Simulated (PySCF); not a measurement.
**The 7-electron isoelectronic series, spin-free X2C**

All values are computed (PySCF 2.14, energy differences of UHF-based or UKS calculations, no spin-orbit coupling). Each ion has its own even-tempered basis scaled to its charge (17s13p5d5f4g for the first); frozen: nothing. Ionisation energies in eV, correlation energies of the ion in mhartree.

```csv
ion,configuration,UHF,LDA,PBE,PBE0,r2SCAN,MP2 (all electrons),E_corr MP2,"NIST (with spin-orbit, Breit and QED)"
Rf⁹⁷⁺,[He] 2s2 2p3 (4S),36778.3,36764.4,36769.6,36772.1,36780.0,36779.2,-347.5,34600 ± 400 (t)
Db⁹⁸⁺,[He] 2s2 2p3 (4S),37593.3,37579.3,37584.5,37587.0,37595.0,37594.2,-352.6,35300 ± 500 (t)
Sg⁹⁹⁺,[He] 2s2 2p3 (4S),38420.1,38406.0,38411.3,38413.8,38421.9,38421.1,-358.0,36100 ± 500 (t)
Bh¹⁰⁰⁺,[He] 2s2 2p3 (4S),39258.4,39244.1,39249.6,39252.1,39260.3,39259.4,-363.7,36800 ± 500 (t)
Hs¹⁰¹⁺,[He] 2s2 2p3 (4S),40108.6,40094.2,40099.7,40102.3,40110.6,40109.6,-369.6,37500 ± 500 (t)
Mt¹⁰²⁺,[He] 2s2 2p3 (4S),40970.8,40956.2,40961.9,40964.4,40972.9,40971.8,-375.9,38300 ± 500 (t)
```

Each ion has its own basis, which adds noise of up to about 0.1 % along the series.

NIST values marked (s) are semi-empirical, (t) theoretical. Open shells are high-spin determinants of the terms that Hund's rules give; for the heavier ions, far from LS coupling, these are not the ground levels.

Spin-orbit coupling of the open shells is absent from the calculated values and included in NIST's; it grows fast with Z.

At high Z the X2C-1e correlation energies are inflated by the missing two-electron picture change in the 1s pairs.
